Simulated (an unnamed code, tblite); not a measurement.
Cost and result up the ladder for cis-ZrF2(amdMe)2 (C8H18F2N4Zr) (33 atoms). Charge 0, multiplicity 1. Geometry: PBE-D4/def2-SVP.

Cartesian coordinates in Å:
```
Zr -0.1624 -0.3893 1.4947
F -1.5844 -0.0239 2.7745
F 1.0612 -1.3989 2.6188
N -0.5595 1.5547 0.4015
C -1.6259 2.3475 -0.1520
C 0.6979 1.9967 0.5320
C 1.1650 3.3279 0.0018
N 1.4703 1.1265 1.2001
C 2.8888 1.2739 1.4028
H -1.8619 3.2502 0.4616
H -2.5496 1.7377 -0.2016
H -1.4113 2.7038 -1.1882
H 0.7473 4.1483 0.6241
H 0.7958 3.4897 -1.0311
H 2.2663 3.4157 0.0076
H 3.2490 0.4286 2.0209
H 3.1580 2.2123 1.9413
H 3.4728 1.2593 0.4510
N -1.5311 -1.7283 0.3659
C -2.8745 -2.2452 0.4449
C -0.6808 -1.9684 -0.6516
C -0.9973 -2.8635 -1.8207
N 0.4817 -1.3383 -0.4831
C 1.5960 -1.4442 -1.3870
H -3.5213 -1.9100 -0.4008
H -3.3436 -1.8796 1.3788
H -2.9112 -3.3595 0.4691
H -0.5026 -2.5061 -2.7440
H -2.0860 -2.9366 -1.9984
H -0.6188 -3.8884 -1.6202
H 2.3946 -0.7482 -1.0635
H 1.3349 -1.1772 -2.4393
H 2.0424 -2.4672 -1.4099
```

The unnamed code on 2 threads of AMD EPYC 7R13 on a shared host and a share (18 GiB) of an NVIDIA H100 80GB HBM3; xTB runs through tblite. Times are rough, summed over both states, and most runs start from the orbitals of an earlier one. PBE0-D4/def2-TZVP serves as the yardstick here, not as an exact answer. The other state is a triplet.

In the def2 sets Zr takes a core potential; there is no spin–orbit coupling. The xTB rows come from tblite. Single mean-field runs in def2-TZVP are fitted with def2-universal-jkfit. HOMO above LUMO, or a gap near zero within one spin, warns that the state may not be the lowest or that an electron is smeared out.

xTB has no spin-polarisation term.

```json
{"level": "GFN2-xTB", "functions": "83"}
{"level": "GFN1-xTB", "functions": "101"}
{"level": "PBE-D4/def2-TZVP", "functions": "582", "wall time": "9.7 s"}
{"level": "PBE0-D4/def2-TZVP (with forces)", "functions": "582", "wall time": "11 s"}
{"level": "r2SCAN-D4/def2-TZVP (with forces)", "functions": "582", "wall time": "17 s"}
```

Question: Estimate what each level gives for the vertical triplet (eV).

Answer: 
```
                            level  vertical triplet (eV)  difference from PBE0-D4/def2-TZVP (eV)                                  remarks
                         GFN2-xTB                   3.41                                   -0.01                                        –
                         GFN1-xTB                   2.45                                   -0.97                                        –
                 PBE-D4/def2-TZVP                   3.16                                   -0.26  gap within one spin near zero (triplet)
  PBE0-D4/def2-TZVP (with forces)                   3.42                                    0.00                                        –
r2SCAN-D4/def2-TZVP (with forces)                   3.28                                   -0.14                                        –
```
